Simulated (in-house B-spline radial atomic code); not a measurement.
Ionisation energies with and without relativity, with size and susceptibility from the Dirac run. Dirac energy differences include first-order Breit, QED and recoil terms. NIST's values go from ground level to ground level; the uncertainty of those that are theory runs from under 0.1 % in few-electron ions to several per cent in heavy many-electron ones. Computed with a radial B-spline atomic code at the basis-set limit: non-relativistic Hartree-Fock and Dirac-Hartree-Fock, averages of the configuration (point nuclei without relativity, finite nuclei with it).

For ions that NIST doesn't list, the configuration is carried over from the isoelectronic series.

```json
{"ion": "Ni+", "configuration": "[Ar] 3d9", "configuration after": "[Ar] 3d8", "ionisation non-relativistic (eV)": "16.784", "ionisation Dirac Breit and QED (eV)": "16.612", "tabulated value (eV)": "18.16884", "tabulated kind": "measured", "radius at density 0.001 (bohr)": "3.226", "diamagnetic susceptibility (10⁻⁶ cm³/mol)": "-15.169"}
{"ion": "Zn+", "configuration": "[Ar] 3d10 4s1", "configuration after": "[Ar] 3d10", "ionisation non-relativistic (eV)": "16.556", "ionisation Dirac Breit and QED (eV)": "16.835", "tabulated value (eV)": "17.96439", "tabulated kind": "measured", "radius at density 0.001 (bohr)": "3.671", "diamagnetic susceptibility (10⁻⁶ cm³/mol)": "-17.718"}
{"ion": "I+", "configuration": "[Kr] 4d10 5s2 5p4", "configuration after": "[Kr] 4d10 5s2 5p3", "ionisation non-relativistic (eV)": "18.956", "ionisation Dirac Breit and QED (eV)": "19.009", "tabulated value (eV)": "19.13126", "tabulated kind": "measured", "radius at density 0.001 (bohr)": "4.213", "diamagnetic susceptibility (10⁻⁶ cm³/mol)": "-40.277"}
{"ion": "Cs+", "configuration": "[Kr] 4d10 5s2 5p6", "configuration after": "[Kr] 4d10 5s2 5p5", "ionisation non-relativistic (eV)": "?", "ionisation Dirac Breit and QED (eV)": "?", "tabulated value (eV)": "?", "tabulated kind": "measured", "radius at density 0.001 (bohr)": "?", "diamagnetic susceptibility (10⁻⁶ cm³/mol)": "?"}
{"ion": "La+", "configuration": "[Xe] 5d2", "configuration after": "[Xe] 5d1", "ionisation non-relativistic (eV)": "10.215", "ionisation Dirac Breit and QED (eV)": "9.820", "tabulated value (eV)": "11.18496", "tabulated kind": "measured", "radius at density 0.001 (bohr)": "4.437", "diamagnetic susceptibility (10⁻⁶ cm³/mol)": "-48.214"}
{"ion": "Pm+", "configuration": "[Xe] 4f5 6s1", "configuration after": "[Xe] 4f5", "ionisation non-relativistic (eV)": "9.664", "ionisation Dirac Breit and QED (eV)": "10.119", "tabulated value (eV)": "10.938", "tabulated kind": "semi-empirical", "radius at density 0.001 (bohr)": "4.61", "diamagnetic susceptibility (10⁻⁶ cm³/mol)": "-48.402"}
{"ion": "Sm+", "configuration": "[Xe] 4f6 6s1", "configuration after": "[Xe] 4f6", "ionisation non-relativistic (eV)": "?", "ionisation Dirac Breit and QED (eV)": "?", "tabulated value (eV)": "?", "tabulated kind": "semi-empirical", "radius at density 0.001 (bohr)": "?", "diamagnetic susceptibility (10⁻⁶ cm³/mol)": "?"}
{"ion": "Ra+", "configuration": "[Rn] 7s1", "configuration after": "[Xe] 4f14 5d10 6s2 6p6", "ionisation non-relativistic (eV)": "8.544", "ionisation Dirac Breit and QED (eV)": "9.436", "tabulated value (eV)": "10.14718", "tabulated kind": "measured", "radius at density 0.001 (bohr)": "4.824", "diamagnetic susceptibility (10⁻⁶ cm³/mol)": "-64.513"}
{"ion": "Sg+", "configuration": "[Rn] 5f14 6d3 7s2", "configuration after": "[Rn] 5f14 6d3 7s1", "ionisation non-relativistic (eV)": "12.238", "ionisation Dirac Breit and QED (eV)": "15.838", "tabulated value (eV)": "17.1", "tabulated kind": "semi-empirical", "radius at density 0.001 (bohr)": "4.503", "diamagnetic susceptibility (10⁻⁶ cm³/mol)": "-57.842"}
{"ion": "Bh+", "configuration": "[Rn] 5f14 6d4 7s2", "configuration after": "[Rn] 5f14 6d4 7s1", "ionisation non-relativistic (eV)": "?", "ionisation Dirac Breit and QED (eV)": "?", "tabulated value (eV)": "?", "tabulated kind": "semi-empirical", "radius at density 0.001 (bohr)": "?", "diamagnetic susceptibility (10⁻⁶ cm³/mol)": "?"}
{"ion": "Hs+", "configuration": "[Rn] 5f14 6d5 7s2", "configuration after": "[Rn] 5f14 6d5 7s1", "ionisation non-relativistic (eV)": "12.922", "ionisation Dirac Breit and QED (eV)": "17.543", "tabulated value (eV)": "18.2", "tabulated kind": "semi-empirical", "radius at density 0.001 (bohr)": "4.344", "diamagnetic susceptibility (10⁻⁶ cm³/mol)": "-57.212"}
{"ion": "Cn+", "configuration": "[Rn] 5f14 6d10 7s1", "configuration after": "[Rn] 5f14 6d9 7s1", "ionisation non-relativistic (eV)": "24.621", "ionisation Dirac Breit and QED (eV)": "21.068", "tabulated value (eV)": "-", "tabulated kind": "-", "radius at density 0.001 (bohr)": "3.984", "diamagnetic susceptibility (10⁻⁶ cm³/mol)": "-53.773"}
```

Question: Fill in the row of Cs+.

Answer: ionisation non-relativistic (eV): 22.697; ionisation Dirac Breit and QED (eV): 22.785; tabulated value (eV): 23.15745; radius at density 0.001 (bohr): 4.042; diamagnetic susceptibility (10⁻⁶ cm³/mol): -40.568.

Question: Fill in the row of Sm+.

Answer: ionisation non-relativistic (eV): 9.768; ionisation Dirac Breit and QED (eV): 10.252; tabulated value (eV): 11.078; radius at density 0.001 (bohr): 4.584; diamagnetic susceptibility (10⁻⁶ cm³/mol): -47.434.

Question: Fill in the row of Bh+.

Answer: ionisation non-relativistic (eV): 12.592; ionisation Dirac Breit and QED (eV): 16.694; tabulated value (eV): 17.5; radius at density 0.001 (bohr): 4.424; diamagnetic susceptibility (10⁻⁶ cm³/mol): -57.591.

Time and hardware: 48 timed runs behind this took 0.05 to 3 s of wall time each (median 0.77 s), on one thread (processor not recorded).
